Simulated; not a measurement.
Successive ionisation energies (eV) of one element, from differences of total energies of ions in their ground configurations, starting at charge 0: 5.144, 11.323, 17.254, 46.975, 57.626, 68.213, 84.159, 96.085, 107.80, 146.84, 162.93, 237.17, 260.07, 283.36, 306.95, 330.64, 364.15, 389.48, 415.14, 441.08, 467.07, 607.13. All-electron calculation, scalar-relativistic Kohn-Sham, r2SCAN, spin-polarised, spherical densities, finite nucleus; open shells are filled with parallel spins first (spin-orbit coupling, left out, can overturn this in heavy ions); meta-GGA in the generalised Kohn-Sham scheme; Fermi nuclear charge, rms radius 5.6697 fm. Program: a radial shooting solver on a logarithmic mesh with Libxc functionals. Which element is it?

Answer. Actinium (Z = 89). The first species listed is Ac in [Rn] 6d1 7s2, the last Ac21+ in [Xe] 4f14.

Timing: 23 timed runs behind this took 0.22 to 0.28 s of wall time each (median 0.24 s), on one thread (processor not recorded).
